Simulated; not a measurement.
An input meant for Hf3O6 (charge 0, singlet; with a point charge).

```yaml
crystal:
  periodic: [false, false, false]
  atoms:
    - {symbol: Hf, position_ang: [0.304290, -2.084860, 0.375617]}
    - {symbol: Hf, position_ang: [-1.848834, 0.675724, -0.664869]}
    - {symbol: Hf, position_ang: [1.450724, 1.364627, 0.758018]}
    - {symbol: O, position_ang: [-3.280516, 1.073945, 0.335017]}
    - {symbol: O, position_ang: [-0.343985, 1.753381, 0.031671]}
    - {symbol: O, position_ang: [1.374286, -0.586138, 1.109872]}
    - {symbol: O, position_ang: [-1.346198, -1.188010, -0.232775]}
    - {symbol: O, position_ang: [1.102552, -2.659519, -1.119203]}
    - {symbol: O, position_ang: [2.587681, 1.650860, -0.593359]}
basis:
  gaussian: {orbitals: def2-SVP, point_charges: [{charge: 2.00, position_ang: [7.284, 0.942, -0.028]}]}
magnetization: {spin_polarized: true, initial_magnetization: 6}
hamiltonian: {xc: {name: rPW86-PBE}, pseudopotentials: {relativity: none}}
output: {forces: true}
```

```sh
$ dft run in.yaml --threads 4 --pin off --events-out ev --progress --plain --max-ram 6963MiB
```

Output, abridged:

```
Functional definition: rPW86-PBE
1800 factors; their error is unknown
mean field evaluation 1: about -16128.0400 eV, gradient 1.3e2 eV
mean field evaluation 2: about -13684.2228 eV, gradient 4.9e2 eV
mean field evaluation 4: about -16061.9140 eV, gradient 1.6e2 eV
mean field evaluation 8: about -16225.4410 eV, gradient 4.2e0 eV
mean field evaluation 16: about -16227.1203 eV, gradient 3.4e-2 eV
mean field evaluation 32: about -16227.1205 eV, gradient 8.8e-8 eV
mean field evaluation 64: about -16227.1151 eV, gradient 1.7e-1 eV
mean field evaluation 96: about -16225.9546 eV, gradient 3.9e0 eV
mean field evaluation 128: about -16227.1141 eV, gradient 4.0e-1 eV
mean field -16227.12048787 eV, -596.3356787919 hartree, gradient 8.8e-8 eV, S^2 12.016851; 10 other end points of the search recorded, 0 dependent functions left out
reference -16227.12062856 eV, -596.3356839620 hartree; 45, 39 occupied and 135, 141 virtual orbitals, 1800 factors
Total energy: -16227.12062856 eV, -596.3356839620 hartree
Atom 0 at     0.304290    -2.084860     0.375617 Å, force    -1.956636     0.590892     3.655686 eV/Å
Atom 1 at    -1.848834     0.675724    -0.664869 Å, force     2.628311    -0.723612    -2.545980 eV/Å
Atom 2 at     1.450724     1.364627     0.758018 Å, force    -1.391958     0.256239     2.817405 eV/Å
Atom 3 at    -3.280516     1.073945     0.335017 Å, force    -3.751337     1.076232     2.506045 eV/Å
Atom 4 at    -0.343985     1.753381     0.031671 Å, force    -0.180820     0.986314    -0.247445 eV/Å
Atom 5 at     1.374286    -0.586138     1.109872 Å, force     1.079543    -0.365494     0.445049 eV/Å
Atom 6 at    -1.346198    -1.188010    -0.232775 Å, force    -0.821841    -0.609124    -0.475915 eV/Å
Atom 7 at     1.102552    -2.659519    -1.119203 Å, force     2.225872    -1.480509    -3.640253 eV/Å
Atom 8 at     2.587681     1.650860    -0.593359 Å, force     2.598804     0.158758    -2.528579 eV/Å
Dipole moment:    -1.766741    -0.409250     0.129513 e Å
```

In this input the spin is set far too high (6 unpaired electrons typed, 0 in the singlet as meant). The calculation finished and met its thresholds. The result belongs to that input, not to the species as meant.

In the def2 sets Hf takes a core potential; there is no spin–orbit coupling.

Cost: the run behind this (9 atoms in its input) took 59 s (wall time) on 4 threads of Intel Xeon 6975P-C. The host was shared, so the time is rough. The program was a development build.
